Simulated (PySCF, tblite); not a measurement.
Isomers of C6H10FNSi. All values are computed: GFN2-xTB (tblite) harmonic vibrations without scaling, gas phase. The method is semi-empirical: single wavenumbers can be off by several per cent or more. Modes of hydrogen on silicon can be 10 to 20 % off. One conformer each.

Electronic energies: PBE0/pcSseg-1 single points on the GFN2-xTB geometries (PySCF, gas phase).

| SMILES | electronic energy, lowest = 0 (kcal/mol) |
| --- | --- |
| NCC#CC[Si@@H]1C[C@H]1F | 65.8 |
| C#C[C@@H]1CC[C@H]1N[SiH2]F | 5.9 |
| C[C@@H](F)[C@@H]1CC[Si@H]1C#N | 3.3 |
| C[C@H]([SiH3])/C(C#N)=C/CF | 25.0 |
| C=N[C@@H](C)[Si@H](F)C#CC | 0.4 |
| N#C[C@@H]1CC[SiH2][C@H]1CF | 0.0 |
| [H]/N=C\[C@@H]1[SiH2]/C(=C\C)[C@H]1F | 32.8 |
| C=C(F)C[SiH2]CCC#N | 13.8 |

Task: How do GFN2-xTB zero-point energies change the relative energies?

Result: 
```csv
SMILES,ZPE (kcal/mol),of it from modes above 1550 cm⁻¹,electronic (kcal/mol),"with ZPE, lowest = 0 (kcal/mol)",lowest mode (cm⁻¹),rings
N#C[C@@H]1CC[SiH2][C@H]1CF,91.2,43.9,0.0,1.7,55,1
C=N[C@@H](C)[Si@H](F)C#CC,89.2,47.5,0.4,0.0,20,0
C[C@@H](F)[C@@H]1CC[Si@H]1C#N,91.7,45.3,3.3,5.4,51,1
C#C[C@@H]1CC[C@H]1N[SiH2]F,90.2,45.3,5.9,6.5,41,1
C=C(F)C[SiH2]CCC#N,88.5,46.9,13.8,12.7,25,0
C[C@H]([SiH3])/C(C#N)=C/CF,87.3,45.5,25.0,22.8,29,0
[H]/N=C\[C@@H]1[SiH2]/C(=C\C)[C@H]1F,89.3,46.1,32.8,32.6,35,1
NCC#CC[Si@@H]1C[C@H]1F,90.2,48.7,65.8,66.4,19,1
```

The zero-point energies span 4.4 kcal/mol, from `C[C@H]([SiH3])/C(C#N)=C/CF` to `C[C@@H](F)[C@@H]1CC[Si@H]1C#N`. With it `C=N[C@@H](C)[Si@H](F)C#CC` becomes the lowest.

Task: And how do the electronic energies of GFN2-xTB itself compare?

Result: `N#C[C@@H]1CC[SiH2][C@H]1CF` 31.7; `C=N[C@@H](C)[Si@H](F)C#CC` 32.3; `C[C@@H](F)[C@@H]1CC[Si@H]1C#N` 55.5; `C#C[C@@H]1CC[C@H]1N[SiH2]F` 0.0; `C=C(F)C[SiH2]CCC#N` 54.9; `C[C@H]([SiH3])/C(C#N)=C/CF` 49.4; `[H]/N=C\[C@@H]1[SiH2]/C(=C\C)[C@H]1F` 57.1; `NCC#CC[Si@@H]1C[C@H]1F` 100.3 kcal/mol, lowest = 0. Against the energies above, taken from the same isomer `N#C[C@@H]1CC[SiH2][C@H]1CF`, the largest difference is 37.6 kcal/mol.

Task: What do entropy and thermal enthalpy add at 298.15 K and 1 bar (rigid rotor, harmonic oscillator, one conformer each)?

Result: 
```tsv
SMILES	point group	symmetry number	S (cal/(mol K))	H − H(0) (kcal/mol)	ZPE + H − H(0) − TS (kcal/mol)
N#C[C@@H]1CC[SiH2][C@H]1CF	C1	1	97.6	6.81	68.9
C[C@@H](F)[C@@H]1CC[Si@H]1C#N	C1	1	102.6	7.37	68.5
C#C[C@@H]1CC[C@H]1N[SiH2]F	C1	1	103.8	7.34	66.6
C=C(F)C[SiH2]CCC#N	C1	1	110.5	7.90	63.4
C[C@H]([SiH3])/C(C#N)=C/CF	C1	1	108.8	8.01	62.9
[H]/N=C\[C@@H]1[SiH2]/C(=C\C)[C@H]1F	C1	1	102.4	7.40	66.2
```

Not tabulated: `C=N[C@@H](C)[Si@H](F)C#CC` (lowest mode only 20 cm⁻¹); `NCC#CC[Si@@H]1C[C@H]1F` (lowest mode only 18 cm⁻¹).

Wall time of the runs with 19 atoms in the input: PBE0/pcSseg-1 NMR shielding in PySCF (8 runs), 19 to 88 s each. They ran on one thread of various AMD EPYC and Arm Neoverse processors. Each time covers all that its run computed. The hosts were shared with other jobs.
